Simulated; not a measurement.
Reactions of `COB(Cl)Cl`.

Calculated with an electronic-structure code (gas phase, PBE0-D4/def2-TZVP geometries, no zero-point term in ΔE). CBS: MP2 limit from def2 TZ/QZ plus the TZ coupled-cluster correction, frozen cores. This one scheme is used for every species. DFT in def2-TZVPP. def2 core potentials past Kr. For Sb outer-core shells are correlated without core-valence functions, which leaves a few kJ/mol of doubt a bond. One conformer a species, not always the lowest.

| reaction | PBE0-D4 (kcal/mol) | HF/CBS(def2) (kcal/mol) | CCSD(T)/CBS(def2) (kcal/mol) |
| --- | --- | --- | --- |
| `COB(Cl)Cl` + SiH₄ → `COB([SiH3])Cl` + HCl | 21.6 | 25.5 | 21.9 |
| `COB(Cl)Cl` + `N[SiH](O)O` → `CN[SiH](O)O` + `OB(Cl)Cl` | -3.2 | -2.1 | -2.6 |
| `COB(Cl)Cl` + H₂ → `ClBCl` + CH₃OH | 27.2 | 23.7 | 27.4 |
| `COB(Cl)Cl` + ethanol → `CCOB(Cl)Cl` + CH₃OH | -0.6 | -0.3 | -0.9 |
| `COB(Cl)Cl` + `[CH3][SbH][SiH3]` → `CB(Cl)Cl` + `C[O][SbH][SiH3]` | 26.1 | 26.2 | 25.9 |

Largest T1 diagnostic: 0.014, for `C[O][SbH][SiH3]`.

Wall times of runs on species here: PBE0-D4/def2-TZVP vibrational analysis (12 runs), 0.15 s to 2.7 min each. They ran on 2 to 4 threads of various AMD EPYC and Arm Neoverse processors (where recorded). Some shared hosts; development build.
